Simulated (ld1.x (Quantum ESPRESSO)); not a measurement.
**Scattering properties, ultrasoft potential for Ce**

| Quantity | Value |
| --- | --- |
| Element | cerium |
| Generator | ld1.x (Quantum ESPRESSO) 7.5 |
| Type | ultrasoft |
| Functional | LDA (PZ) |
| Relativity | scalar-relativistic |
| Frozen core | [Kr] 4d10 |
| Valence charge | 12 |
| Reference configuration | 4f1 5s2 5p6 5d1 6s1.75 6p0 (charge +0.25) |
| Partial waves | 5s (bound): rcut 2.60, rcutus 3.05 bohr; 6s (bound): rcut 2.60, rcutus 3.05 bohr; 5p (bound): rcut 2.80, rcutus 3.00 bohr; 6p (bound, empty): rcut 2.80, rcutus 3.00 bohr; 5d (bound): rcut 2.65, rcutus 3.65 bohr; 5d channel at 1.05 Ry: rcut 2.65, rcutus 3.65 bohr; 4f (bound): rcut 1.65, rcutus 2.15 bohr; 4f channel at 0.2 Ry: rcut 1.65, rcutus 2.15 bohr |
| Local potential | all-electron potential smoothed inside 3.40 bohr (lloc = -2) |
| Core correction | a·sin(br)/r model core inside 1.50 bohr |
| Augmentation charge | PSQ, radius 1.25 bohr |

The phase is arctan(r·u′/u) with u = r·R(r), unwrapped; energies in Ry, scanned from -5 to 5 Ry. A pole is an energy at which the radial function vanishes at the test radius. The pseudo phase is shifted by a multiple of π to meet the all-electron one at the reference energy, and phase errors are pseudo minus all-electron; the curves can meet again beyond the range given. Levels narrower than the energy grid can be missing from the lists of poles.

```tsv
channel	radius (bohr)	reference energy (Ry)	poles, all-electron	poles, pseudo	unbroken range about the reference energy with phases within 0.05 rad	phase error 1 Ry above the reference energy (rad)
s	3.94	-0.37	-3.08, 0.63, 4.84	-3.08, 0.63, 4.45	below 2.1	-0.001
p	3.94	-0.18	-1.79, 1.38	-1.79, 1.37	below 2.8	-0.001
d	3.94	-0.33	-0.08, 2.79	-0.07, 2.96	below 3.7	+0.002
f	3.94	-0.51	-0.50, 1.71, 4.91	-0.50, 1.74	below 2.5	+0.001
```

Phases in the s channel:

| E (Ry) | all-electron | pseudo |
| --- | --- | --- |
| -5.00 | 1.448 | 1.448 |
| -4.48 | 1.440 | 1.440 |
| -3.96 | 1.429 | 1.429 |
| -3.44 | 1.413 | 1.413 |
| -2.92 | -1.730 | -1.730 |
| -2.40 | -1.762 | -1.762 |
| -1.88 | -1.801 | -1.801 |
| -1.36 | -1.875 | -1.875 |
| -0.84 | -2.096 | -2.096 |
| -0.32 | -3.720 | -3.720 |
| 0.20 | -4.572 | -4.573 |
| 0.72 | -4.731 | -4.732 |
| 1.24 | -4.828 | -4.830 |
| 1.76 | -4.958 | -4.970 |
| 2.28 | -5.421 | -5.561 |
| 2.80 | -7.295 | -7.418 |
| 3.32 | -7.663 | -7.702 |
| 3.84 | -7.766 | -7.793 |
| 4.36 | -7.819 | -7.846 |
| 4.88 | -7.856 | -7.891 |

Time and hardware: the calculation behind this took 6.8 s (wall time) on one thread (processor not recorded).
